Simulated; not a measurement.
# Nudged elastic band run: HW2CS4

Input file:

```yaml
crystal:
  lattice:
    - [6.36, 0.0, 0.0]
    - [-3.18, 5.507922, 0.0]
    - [0.0, 0.0, 14.15]
  atoms:
    - { symbol: W, position: [-0.02815124, -0.00946324, 0.13052673] }
    - { symbol: S, position: [0.30511097, 0.15723857, 0.24157077] }
    - { symbol: S, position: [0.30526323, 0.15728375, 0.01957464] }
    - { symbol: W, position: [-0.02813644, 0.49067275, 0.13054408] }
    - { symbol: S, position: [0.30513069, 0.65722464, 0.24159484] }
    - { symbol: S, position: [0.30525185, 0.65732516, 0.01957843] }
    - { symbol: W, position: [0.47183555, -0.0094171, 0.1306186] }
    - { symbol: S, position: [0.80530776, 0.15732442, 0.24156496] }
    - { symbol: S, position: [0.80512763, 0.15725309, 0.0195816] }
    - { symbol: W, position: [0.47189784, 0.49063069, 0.13059417] }
    - { symbol: S, position: [0.80523232, 0.65729891, 0.24159413] }
    - { symbol: S, position: [0.80513815, 0.65723571, 0.01952975] }
    - { symbol: C, position: [0.55835528, 0.50406107, 0.56450943] }
    - { symbol: C, position: [0.36942884, 0.41012701, 0.52132488] }
    - { symbol: H, position: [0.72592791, 0.58731657, 0.60288046] }
    - { symbol: H, position: [0.20189907, 0.3269192, 0.48292834] }
basis:
  ecutwfc: 420.0
kpoints:
  mp_grid: { grid: [2, 2, 1] }
hamiltonian:
  xc: pbe
scf:
  occupations: { method: gaussian, width: 0.05 }
  lower_state_search: "off"
neb:
  images: 5
  f_tol: 0.05
  initial_path: idpp
  max_iterations: 16
  final_atoms:
    - { symbol: W, position: [-0.02816445, -0.0094171, 0.1306186] }
    - { symbol: S, position: [0.30530776, 0.15732442, 0.24156496] }
    - { symbol: S, position: [0.30512763, 0.15725309, 0.0195816] }
    - { symbol: W, position: [-0.02810216, 0.49063069, 0.13059417] }
    - { symbol: S, position: [0.30523232, 0.65729891, 0.24159413] }
    - { symbol: S, position: [0.30513815, 0.65723571, 0.01952975] }
    - { symbol: W, position: [0.47184876, -0.00946324, 0.13052673] }
    - { symbol: S, position: [0.80511097, 0.15723857, 0.24157077] }
    - { symbol: S, position: [0.80526323, 0.15728375, 0.01957464] }
    - { symbol: W, position: [0.47186356, 0.49067275, 0.13054408] }
    - { symbol: S, position: [0.80513069, 0.65722464, 0.24159484] }
    - { symbol: S, position: [0.80525185, 0.65732516, 0.01957843] }
    - { symbol: C, position: [1.05835528, 0.50406107, 0.56450943] }
    - { symbol: C, position: [0.86942884, 0.41012701, 0.52132488] }
    - { symbol: H, position: [1.22592791, 0.58731657, 0.60288046] }
    - { symbol: H, position: [0.70189907, 0.3269192, 0.48292834] }
  order_check: false
```

Run as:

```bash
$ dft run input.yaml --threads 1 --pin off --max-ram 3072MiB --backend cpu --events-out ev --progress --plain --runs-dir out
```

Output, in part (warnings, iteration lines):

```
NEB end point (image 0): max|allowed force component| = 2.406e-3 eV/Å (the criterion of neb.relax_end_points is 1.000e-2)
NEB end point (image 6): max|allowed force component| = 2.380e-3 eV/Å (the criterion of neb.relax_end_points is 1.000e-2)
NEB iter   1: max|band force component| = 2.688e0 eV/Å  barrier→ = 0.2238 eV  barrier← = 0.2238 eV  Δτ_max = 0.0817 Å  (63 SCF iters)
NEB iter   2: max|band force component| = 8.254e-1 eV/Å  barrier→ = 0.0999 eV  barrier← = 0.0999 eV  Δτ_max = 0.1962 Å  (44 SCF iters)
NEB iter   3: max|band force component| = 1.440e0 eV/Å  barrier→ = 0.2497 eV  barrier← = 0.2497 eV  Δτ_max = 0.1019 Å  (40 SCF iters)
NEB iter   4: max|band force component| = 8.377e-1 eV/Å  barrier→ = 0.1756 eV  barrier← = 0.1756 eV  Δτ_max = 0.1003 Å  (41 SCF iters)
NEB iter   5: max|band force component| = 6.765e-1 eV/Å  barrier→ = 0.0579 eV  barrier← = 0.0579 eV  Δτ_max = 0.0501 Å  (42 SCF iters)
NEB iter   6: max|band force component| = 1.868e-1 eV/Å  barrier→ = 0.0069 eV  barrier← = 0.0069 eV  CI = image 4  Δτ_max = 0.0420 Å  (40 SCF iters)
NEB iter   7: max|band force component| = 7.772e-2 eV/Å  barrier→ = 0.0001 eV  barrier← = 0.0001 eV  CI = image 2  Δτ_max = 0.0528 Å  (35 SCF iters)
NEB iter   8: max|band force component| = 5.684e-2 eV/Å  barrier→ = 0.0001 eV  barrier← = 0.0001 eV  CI = image 2  Δτ_max = 0.0156 Å  (35 SCF iters)
NEB iter   9: max|band force component| = 4.347e-2 eV/Å  barrier→ = -0.0001 eV  barrier← = -0.0001 eV  CI = image 1  Δτ_max = 0.0000 Å  (34 SCF iters)
```

The run converged. The highest image is an end point: on this band no image between the ends rises above it. Limits of this set-up: coarse k mesh, slab without dipole correction, no dispersion correction for a molecule that may bind weakly.

Final band:

| image | path coordinate (Å) | energy (eV) |
| --- | --- | --- |
| 0 | 0.00 | 0.000 |
| 1 | 0.91 | 0.000 |
| 2 | 1.81 | -0.001 |
| 3 | 2.74 | -0.001 |
| 4 | 3.67 | -0.001 |
| 5 | 4.59 | 0.000 |
| 6 | 5.52 | 0.000 |

The run took 7 min on 1 thread of Arm Neoverse V1, with other jobs on the host, peak memory 0.98 GiB.
